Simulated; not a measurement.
Reactions of `OBS`.

Calculated with an electronic-structure code (gas phase, PBE0-D4/def2-TZVP geometries, no zero-point term in ΔE). CBS: MP2 limit from def2 TZ/QZ plus the TZ coupled-cluster correction, frozen cores. This one scheme is used for every species, atoms too. Open shells (•) are unrestricted, without spin–orbit coupling. Spin–orbit coupling would lower the free atoms: a little for B, O, S. One conformer a species, not always the lowest.

Task: Order these by ΔE at CCSD(T)/CBS, lowest first. (Estimate.)
A. `OBS` + CH₃SH → `CSBS` + H₂O
B. `OBS` → `[BH]O`• + `[SH]`•
C. `OBS` + `[AlH2][SH]` → `[AlH2][S]BS` + H₂O
D. `OBS` + NH₃ → `NBO` + H₂S
E. `OBS` + `OCO` → `OBOCO` + H₂S
F. `OBS` → B• + 3 H• + O• + S•
G. `OBS` + H• → `O[B]S`• + H₂

Result: E (-13.3 kcal/mol), D (-10.1 kcal/mol), G (+0.3 kcal/mol), A (+8.2 kcal/mol), C (+13.5 kcal/mol), B (+109.7 kcal/mol), F (+522.0 kcal/mol).

Largest T1 diagnostic: 0.016, for `[BH]O`•.

Wall times of runs on species here: PBE0-D4/def2-TZVP vibrational analysis (12 runs), 0.15 s to 3.9 min each. They ran on 2 to 4 threads of various AMD EPYC, Arm Neoverse and Intel Xeon processors (where recorded). Some shared hosts; development build.
